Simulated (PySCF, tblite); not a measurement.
Isomers of C5H7OS2 (doublet state). Computed values, GFN2-xTB/tblite, gas phase, harmonic and unscaled. Errors from tens to a few hundred cm⁻¹ against measured bands are possible. Modes of hydrogen on sulfur can be 10 to 20 % off. One conformer each. Open shells enter through the occupations alone, without spin polarisation, and single modes of such species can be off by tens of per cent.

Electronic energies: B3LYP/pcH-1 single points on the GFN2-xTB geometries (PySCF, gas phase).

```json
{"SMILES": "COC1=CC[C](S)S1", "electronic energy, lowest = 0 (kJ/mol)": "49.3"}
{"SMILES": "COC1=C[CH][C@@H](S)S1", "electronic energy, lowest = 0 (kJ/mol)": "3.4"}
{"SMILES": "[CH2][S@@](=O)[C@@H]1CC=CS1", "electronic energy, lowest = 0 (kJ/mol)": "187.2"}
{"SMILES": "CO[C@H]1[CH]C=C(S)S1", "electronic energy, lowest = 0 (kJ/mol)": "0.0"}
{"SMILES": "CO[C]1CC=C(S)S1", "electronic energy, lowest = 0 (kJ/mol)": "54.1"}
```

How do GFN2-xTB zero-point energies change the relative energies?

```csv
SMILES,ZPE (kJ/mol),of it from modes above 1550 cm⁻¹,electronic (kJ/mol),"with ZPE, lowest = 0 (kJ/mol)",lowest mode (cm⁻¹),rings
CO[C@H]1[CH]C=C(S)S1,273.8,121.9,0.0,0.0,53,1
COC1=C[CH][C@@H](S)S1,273.3,123.6,3.4,2.9,59,1
COC1=CC[C](S)S1,274.3,130.7,49.3,49.8,46,1
CO[C]1CC=C(S)S1,273.4,130.4,54.1,53.7,56,1
[CH2][S@@](=O)[C@@H]1CC=CS1,274.4,138.2,187.2,187.8,31,1
```

The zero-point energies span 1.1 kJ/mol, from `COC1=C[CH][C@@H](S)S1` to `[CH2][S@@](=O)[C@@H]1CC=CS1`. The order is unchanged.

And how do the electronic energies of GFN2-xTB itself compare?

`CO[C@H]1[CH]C=C(S)S1` 11.7; `COC1=C[CH][C@@H](S)S1` 0.0; `COC1=CC[C](S)S1` 37.0; `CO[C]1CC=C(S)S1` 56.5; `[CH2][S@@](=O)[C@@H]1CC=CS1` 165.6 kJ/mol, lowest = 0. Against the energies above, taken from the same isomer `CO[C@H]1[CH]C=C(S)S1`, the largest difference is 33.3 kJ/mol.

What do entropy and thermal enthalpy add at 298.15 K and 1 bar (rigid rotor, harmonic oscillator, one conformer each)?

```json
{"SMILES": "CO[C@H]1[CH]C=C(S)S1", "point group": "C1", "symmetry number": "1", "S (J/(mol K))": "406.9", "H − H(0) (kJ/mol)": "27.24", "ZPE + H − H(0) − TS (kJ/mol)": "179.7"}
{"SMILES": "COC1=C[CH][C@@H](S)S1", "point group": "C1", "symmetry number": "1", "S (J/(mol K))": "407.6", "H − H(0) (kJ/mol)": "27.42", "ZPE + H − H(0) − TS (kJ/mol)": "179.2"}
{"SMILES": "COC1=CC[C](S)S1", "point group": "C1", "symmetry number": "1", "S (J/(mol K))": "409.9", "H − H(0) (kJ/mol)": "27.36", "ZPE + H − H(0) − TS (kJ/mol)": "179.5"}
{"SMILES": "CO[C]1CC=C(S)S1", "point group": "C1", "symmetry number": "1", "S (J/(mol K))": "410.6", "H − H(0) (kJ/mol)": "27.68", "ZPE + H − H(0) − TS (kJ/mol)": "178.6"}
{"SMILES": "[CH2][S@@](=O)[C@@H]1CC=CS1", "point group": "C1", "symmetry number": "1", "S (J/(mol K))": "406.3", "H − H(0) (kJ/mol)": "26.82", "ZPE + H − H(0) − TS (kJ/mol)": "180.1"}
```

S holds R ln(2S + 1) for the spin.

Wall times with 15 atoms in the input: PySCF (5 runs), 96 s to 3.8 min each. They ran on one thread of various Arm Neoverse and Intel Xeon processors. Each time covers all that its run computed. The hosts were shared with other jobs.
